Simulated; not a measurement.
Reactions of C2H8ClNSi, SMILES `CNC[SiH2]Cl`.

Isolated molecules relaxed with PBE0-D4/def2-TZVP; ΔE leaves out vibrations. CCSD(T)/CBS is the MP2 limit (def2-TZVPP, def2-QZVPP) plus CCSD(T) − MP2 in def2-TZVPP, frozen cores. This one scheme is used for every species. DFT in def2-TZVPP. Elements past krypton have def2 core potentials. For Ga, Sn outer-core shells are correlated without core-valence functions, which leaves a few kJ/mol of doubt a bond. Scalar relativity is left out up to krypton. Each species was taken in one conformer, which may not be the lowest.

```json
{"reaction": "`CNC[SiH2]Cl` + `C[SiH](N)Cl` → `C[SiH](Cl)N[SiH2]Cl` + dimethylamine", "PBE-D4 (kJ/mol)": "-72", "r2SCAN-D4 (kJ/mol)": "-79", "ωB97M-V (kJ/mol)": "-78", "CCSD(T)/CBS(def2) (kJ/mol)": "-81"}
{"reaction": "`CNC[SiH2]Cl` + `BNC` → `BN(C)[SiH2]Cl` + dimethylamine", "PBE-D4 (kJ/mol)": "-49", "r2SCAN-D4 (kJ/mol)": "-56", "ωB97M-V (kJ/mol)": "-57", "CCSD(T)/CBS(def2) (kJ/mol)": "-61"}
{"reaction": "`CNC[SiH2]Cl` + `BN` → `NBC[SiH2]Cl` + CH₃NH₂", "PBE-D4 (kJ/mol)": "-96", "r2SCAN-D4 (kJ/mol)": "-102", "ωB97M-V (kJ/mol)": "-98", "CCSD(T)/CBS(def2) (kJ/mol)": "-99"}
{"reaction": "`CNC[SiH2]Cl` + `O=CO` → `O=COC[SiH2]Cl` + CH₃NH₂", "PBE-D4 (kJ/mol)": "21", "r2SCAN-D4 (kJ/mol)": "18", "ωB97M-V (kJ/mol)": "21", "CCSD(T)/CBS(def2) (kJ/mol)": "19"}
{"reaction": "`CNC[SiH2]Cl` + CH₃SH → `CNCSC` + `[SiH3]Cl`", "PBE-D4 (kJ/mol)": "21", "r2SCAN-D4 (kJ/mol)": "21", "ωB97M-V (kJ/mol)": "26", "CCSD(T)/CBS(def2) (kJ/mol)": "23"}
{"reaction": "`CNC[SiH2]Cl` + `[SiH3]S` → `[SiH3]S[SiH2]Cl` + dimethylamine", "PBE-D4 (kJ/mol)": "-80", "r2SCAN-D4 (kJ/mol)": "-82", "ωB97M-V (kJ/mol)": "-77", "CCSD(T)/CBS(def2) (kJ/mol)": "-80"}
{"reaction": "`CNC[SiH2]Cl` + `CCN` → `CCN[SiH2]Cl` + dimethylamine", "PBE-D4 (kJ/mol)": "-73", "r2SCAN-D4 (kJ/mol)": "-80", "ωB97M-V (kJ/mol)": "-79", "CCSD(T)/CBS(def2) (kJ/mol)": "-80"}
{"reaction": "`CNC[SiH2]Cl` + `C[NH][SnH2][OH]` → `C[NH][SnH2][O]C` + `NC[SiH2]Cl`", "PBE-D4 (kJ/mol)": "26", "r2SCAN-D4 (kJ/mol)": "25", "ωB97M-V (kJ/mol)": "25", "CCSD(T)/CBS(def2) (kJ/mol)": "25"}
{"reaction": "`CNC[SiH2]Cl` + NH₃ → `CNCN` + `[SiH3]Cl`", "PBE-D4 (kJ/mol)": "47", "r2SCAN-D4 (kJ/mol)": "47", "ωB97M-V (kJ/mol)": "48", "CCSD(T)/CBS(def2) (kJ/mol)": "49"}
{"reaction": "`CNC[SiH2]Cl` + `[CH3][GaH][NH2]` → `C[NH][GaH][CH3]` + `NC[SiH2]Cl`", "PBE-D4 (kJ/mol)": "6", "r2SCAN-D4 (kJ/mol)": "8", "ωB97M-V (kJ/mol)": "9", "CCSD(T)/CBS(def2) (kJ/mol)": "8"}
```

Largest T1 diagnostic: 0.016, for `O=CO`.

Wall times of runs on species here (4 to 14 atoms): PBE-D4/def2-TZVPP single point (25 runs), 0.4 to 4 s each on 2 to 4 threads, plus one NVIDIA H100 GPU for 2 of the runs; B97M-V/def2-TZVPP single point (18 runs), 0.9 to 18 s each on 2 to 4 threads; MP2/def2-QZVPP single point (20 runs), 4.3 to 36 s each on 2 to 4 threads, plus one NVIDIA H100 GPU for 2 of the runs; PBE0-D4/def2-TZVP vibrational analysis (18 runs), 7.5 s to 4.7 min each on 2 to 4 threads, plus one NVIDIA H100 GPU for one of the runs. They ran on various AMD EPYC, Arm Neoverse and Intel Xeon processors (where recorded). Some hosts and some GPUs were shared, so the times are rough. The program was a development build.
